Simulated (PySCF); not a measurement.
hydrogen telluride (H2Te), singlet, geometry from GFN2-xTB (core potentials on Te); CASSCF(6,5)/def2-SVP run with PySCF.

A correct input:

Here is a job for PySCF.
```python
from pyscf import gto, scf, mcscf
import numpy

mol = gto.Mole()
mol.atom = '''
    Te    0.00034058    0.04366317    0.00332278
    H    -1.14673303   -1.12518402   -0.10193404
    H     1.12902285   -1.14530078   -0.07085056
'''
mol.basis = 'def2-svp'
mol.ecp = {'Te': 'def2-svp'}
mol.verbose = 4
mol.build()

mf = scf.RHF(mol)
mf.kernel()
mc = mcscf.CASSCF(mf, 5, 6)
mc.fix_spin_(ss=0.0)
mc.kernel()
occ = numpy.linalg.eigvalsh(mc.fcisolver.make_rdm1(mc.ci, mc.ncas, mc.nelecas))[::-1]
ss = mc.fcisolver.spin_square(mc.ci, mc.ncas, mc.nelecas)[0]
print('natural occupations', occ.round(4), ' <S^2>', round(ss, 4))
```

It converges to -268.17620 Eh.

Edit:
```diff
 mf.kernel()
-mc = mcscf.CASSCF(mf, 5, 6)
+mc = mcscf.CASSCF(mf, 6, 5)
 mc.fix_spin_(ss=0.0)
```

Question: What happens when this is run?

Answer: The numbers of orbitals and electrons are swapped; PySCF takes orbitals first. The run stops with an error: `AssertionError`.

Edit:
```diff
 mc.fix_spin_(ss=0.0)
+mc.max_cycle_macro = 1
 mc.kernel()
```

Question: What does the program do after this edit?

Answer: max_cycle_macro is too small. The run doesn't converge: `1-step CASSCF not converged,   1 macro ( 21 JK   4 micro) steps`.
